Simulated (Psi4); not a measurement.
Here is a job for Psi4.
```
memory 2 GB

molecule {
0 3
B    -0.78805315    0.15292982   -0.22510804
N     0.62170720   -0.04098803    0.05505530
H    -1.38855047   -0.89304437   -0.30414008
H    -1.37559735    0.65664534    0.70331406
H     1.37443024    0.32028859   -0.51034690
H     0.97803298   -0.56162246    0.85132607
}

set {
  basis def2-sv(p)
  reference uhf
}

energy('ccsd')
print_variables()
```

Problem. What total energy does CCSD/def2-SV(P) run with Psi4 give?

Solution. -81.5217 Eh

Problem. What is the computed coupled-cluster correlation energy (without the perturbative part) (CCSD/def2-SV(P))?

Solution. -0.2581 Eh

Problem. Predict the SCF-reference <S^2> from CCSD/def2-SV(P).

Solution. 2.015

Problem. What MP2 correlation energy does CCSD/def2-SV(P) give?

Solution. -0.2215 Eh

Problem. What nuclear repulsion energy does CCSD/def2-SV(P) give?

Solution. 31.5866 Eh

Problem. Give the number of basis functions at the level CCSD/def2-SV(P).

Solution. 36

These values belong to the state on which the SCF converged, which isn't shown to be the lowest.
